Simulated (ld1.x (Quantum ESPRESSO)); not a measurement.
# PBE TM dataset for promethium, fully relativistic all-electron reference.

* Element: promethium
* Generator: ld1.x (Quantum ESPRESSO) 7.5
* Type: norm-conserving Troullier–Martins (Kleinman–Bylander form)
* Functional: PBE
* Relativity: fully relativistic
* Frozen core: [Kr] 4d10
* Valence charge: 15
* Reference configuration: 4f5 5s2 5p6 5d0 6s2 6p0
* Partial waves: 5s (bound): rc 2.50 bohr; 5d (bound, empty): rc 3.05 bohr; 4f (bound): rc 1.15 bohr; 5p (bound): rc 1.80 bohr
* Local potential: the p channel
* Core correction: Bessel-smoothed model core, default radius (core density twice the valence density)

Open shells are filled in proportion to 2j + 1 (rel_dist='average').

Occupied shells without a wave of their own: 6s. They enter only through the test configuration that unscreens the potential, and ld1.x also counts them in the model core charge.

All-electron outer shells of the reference configuration (PBE, scalar-relativistic, ld1.x):

| shell | level (eV) | outermost node (bohr) | outermost maximum (bohr) |
| --- | --- | --- | --- |
| 4p | -236.70 | 0.31 | 0.58 |
| 4d | -122.76 | 0.29 | 0.60 |
| 5s | -41.87 | 0.70 | 1.29 |
| 5p | -22.67 | 0.75 | 1.46 |
| 6s | -3.54 | 1.74 | 3.72 |
| 4f | -2.15 | – | 0.64 |
| 5d | -1.80 | 0.86 | 2.20 |
| 6p | -1.22 | 2.10 | 5.02 |

**Question.** Is a potential produced?

**Answer.** No. ld1.x (Quantum ESPRESSO) 7.5 stopped with "run_pseudo: Errors in PS-KS equation": the pseudo-atom solver did not find the valence states with the expected number of nodes, which is the usual sign of a ghost state. Before that it printed "Warning: n=1, l=0 expected 0 nodes, found 1".

The run behind this lasted 0.81 s of wall time on one thread (processor not recorded).
